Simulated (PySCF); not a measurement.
Symmetry of computed structures. Level of theory: PBE0/pcSseg-1 in PySCF (dipole) on a GFN2-xTB geometry, gas phase. The symmetry is that of the one conformer found, every atom within 0.08 Å of its image; none is proved a minimum here.

Question: What symmetry has `[CH:1]#[C:2][C:3]#[C:4][CH2:5][CH2:6][F:7]` with C4–C5–C6–F7 180°?

Answer: Cs; near-prolate asymmetric top; symmetry number 1; 2 operations, which sort the 12 atoms into 10 sets; dipole 0.88 D, in the ab plane, which is the mirror; heavy atoms equivalent by symmetry: none.

Question: Point group, rotor type and polarity of `[CH2:1]=[CH:2][O:3][CH2:4][CH2:5][CH2:6][CH3:7]` with C1–C2–O3–C4 0°, C2–O3–C4–C5 180°, O3–C4–C5–C6 180°, C4–C5–C6–C7 180°?

Answer: Cs; near-prolate asymmetric top; symmetry number 1; 2 operations, which sort the 19 atoms into 15 sets; dipole 1.10 D, in the ab plane, which is the mirror; heavy atoms equivalent by symmetry: none.

Question: What symmetry has `[F:1][C@@:2]12[CH:3]=[CH:4][C@H:5]3[C@@H:6]1[C@@H:7]23`?

Answer: Cs; asymmetric top; symmetry number 1; 2 operations, which sort the 12 atoms into 10 sets; dipole 1.74 D, in the ab plane, which is the mirror; heavy atoms equivalent by symmetry: C6/C7.

Question: What symmetry has `[CH3:1][O:2][CH:3]1[CH2:4][CH2:5][CH2:6][CH2:7]1` with C1–O2–C3–C4 73°, O2–C3–C4–C5 135°, C3–C4–C5–C6 -36°, C4–C5–C6–C7 42°, C5–C6–C7–C3 -32°?

Answer: C1; asymmetric top; symmetry number 1; this conformer is chiral (no improper operation); dipole 1.19 D.

Question: Point group, rotor type and polarity of `[CH2:1]=[CH:2][C:3]([CH:4]=[CH2:5])=[N:6][NH:7][CH2:8][CH2:9][CH3:10]` with C1–C2–C3–C4 6°, C2–C3–C4–C5 -127°, C3–N6–N7–C8 -166°, N6–N7–C8–C9 93°, N7–C8–C9–C10 -68°?

Answer: C1; near-prolate asymmetric top; symmetry number 1; this conformer is chiral (no improper operation); dipole 2.37 D; A, B, C = 2136, 719.4, 651.0 MHz.

Time and hardware: 5 timed runs behind this (PBE0/pcSseg-1 NMR shielding; inputs of 12 to 24 atoms) needed 12 to 47 s of wall time each (median 40 s), on one thread of Arm Neoverse V1 or Intel Xeon at 2.5 GHz (where recorded). Some hosts were shared with other jobs, which can slow a run.
